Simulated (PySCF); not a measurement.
C₅H₁₁NO.
Numbering: `[CH3:1][N:2]1[CH2:3][CH2:4][O:5][CH2:6][CH2:7]1` (hydrogens: H8, H9, H10 on C1; H11, H12 on C3; H13, H14 on C4; H15, H16 on C6; H17, H18 on C7)

The same species was optimised twice, with GFN2-xTB and with PBE0-D3(BJ)/def2-SVP (PySCF), and the same property calculations (PySCF, gas phase) were run on both structures.

| coordinate | GFN2-xTB | PBE0-D3(BJ)/def2-SVP | change |
| --- | --- | --- | --- |
| C3–C4 (Å) | 1.528 | 1.518 | -0.010 |
| C6–C7 (Å) | 1.528 | 1.518 | -0.010 |
| C1–N2 (Å) | 1.446 | 1.437 | -0.009 |
| N2–C3 (Å) | 1.453 | 1.446 | -0.007 |
| N2–C7 (Å) | 1.453 | 1.446 | -0.007 |
| C4–O5 (Å) | 1.408 | 1.402 | -0.006 |
| O5–C6 (Å) | 1.408 | 1.402 | -0.006 |
| C3–N2–C7 (°) | 109.3 | 110.8 | +1.5 |
| N2–C3–C4 (°) | 109.1 | 110.1 | +1.0 |
| N2–C7–C6 (°) | 109.1 | 110.1 | +1.0 |
| C1–N2–C7 (°) | 112.0 | 112.9 | +0.9 |
| C1–N2–C3 (°) | 112.0 | 112.9 | +0.9 |
| C4–O5–C6 (°) | 110.3 | 111.1 | +0.8 |
| O5–C6–C7 (°) | 111.4 | 111.4 | 0.0 |
| C3–C4–O5 (°) | 111.4 | 111.4 | 0.0 |

Rotational constants: A = 4895, B = 2348, C = 1731 MHz (GFN2-xTB) against A = 4869, B = 2361, C = 1730 MHz (PBE0-D3(BJ)/def2-SVP). Point groups within 0.08 Å: Cs and Cs.

On the GFN2-xTB structure: HOMO (eV) -6.33 [PBE0/pcSseg-1]; LUMO (eV) 1.57 [PBE0/pcSseg-1]; dipole (D) 1.40 [PBE0/pcSseg-1]; GIAO shielding of C1 (ppm) 138.1 [PBE0/pcSseg-1]; GIAO shielding of N2 (ppm) 213.4 [PBE0/pcSseg-1]; GIAO shielding of C3/C7 (mean) (ppm) 128.2 [PBE0/pcSseg-1]; GIAO shielding of C4/C6 (mean) (ppm) 115.8 [PBE0/pcSseg-1]; GIAO shielding of O5 (ppm) 291.5 [PBE0/pcSseg-1].

Question: What do these properties become on the PBE0-D3(BJ)/def2-SVP structure?

Answer: 
```csv
property,level,on GFN2-xTB,on PBE0-D3(BJ)/def2-SVP,change
HOMO (eV),PBE0/pcSseg-1,-6.33,-6.25,+0.08
LUMO (eV),PBE0/pcSseg-1,1.57,1.53,-0.04
dipole (D),PBE0/pcSseg-1,1.40,1.33,-0.07
"energy, GFN2-xTB geometry as zero (kcal/mol)",PBE0/pcSseg-1,0.0,-0.2,-0.2
GIAO shielding of C1 (ppm),PBE0/pcSseg-1,138.1,137.6,-0.5
GIAO shielding of N2 (ppm),PBE0/pcSseg-1,213.4,217.1,+3.7
GIAO shielding of C3/C7 (mean) (ppm),PBE0/pcSseg-1,128.2,129.2,+1.0
GIAO shielding of C4/C6 (mean) (ppm),PBE0/pcSseg-1,115.8,116.4,+0.6
GIAO shielding of O5 (ppm),PBE0/pcSseg-1,291.5,294.4,+2.9
```

The heavy atoms differ by 0.016 Å rms after alignment. Among bonds between heavy atoms C1–N2, C3–C4 and C6–C7 change most and about equally (-0.010 to -0.009 Å). Changes are differences of the printed values. Neither structure is proved a minimum here.

Wall time of the runs with 18 atoms in the input: PBE0/pcSseg-1 NMR shielding (2 runs), 17 to 26 s each; PBE0-D3(BJ)/def2-SVP geometry optimisation, 66 s. They ran on one thread of Arm Neoverse V2 (where recorded). The times give a sense of scale, and aren't a controlled comparison. Some hosts were shared, so the times are rough.
